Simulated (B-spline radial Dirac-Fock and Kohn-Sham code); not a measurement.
Scattering functions of Am⁹¹⁺

System: the Am⁹¹⁺ ion, [He] 2s2.

Level of theory: relativistic Hartree-Fock (Dirac-Fock) wave functions, averaged over the configuration; a radial atomic solver. f₀ is the Fourier transform of the spherical electron density, S the Waller-Hartree incoherent function, and s = sin θ/λ.

```csv
s (Å⁻¹),f₀,S
0,4.000,0.000
0.05,4.000,0.000
0.1,3.999,0.001
0.15,3.999,0.002
0.2,3.998,0.004
0.25,3.997,0.006
0.3,3.995,0.009
0.35,3.994,0.013
0.4,3.992,0.016
0.45,3.990,0.021
0.5,3.987,0.026
0.6,3.982,0.037
0.7,3.975,0.050
0.8,3.967,0.065
0.9,3.959,0.082
1,3.949,0.101
1.1,3.939,0.121
1.2,3.927,0.143
1.4,3.901,0.193
1.6,3.872,0.248
1.8,3.840,0.309
2,3.804,0.376
2.5,3.701,0.558
3,3.583,0.758
3.5,3.453,0.964
4,3.314,1.168
5,3.024,1.543
6,2.739,1.848
```

f₀ starts at the number of electrons, 4. The sum of ⟨r²⟩ over the electrons is 0.006981 bohr².

Values without a named source are computed, but for edge energies of neutral atoms, which are taken from tables.
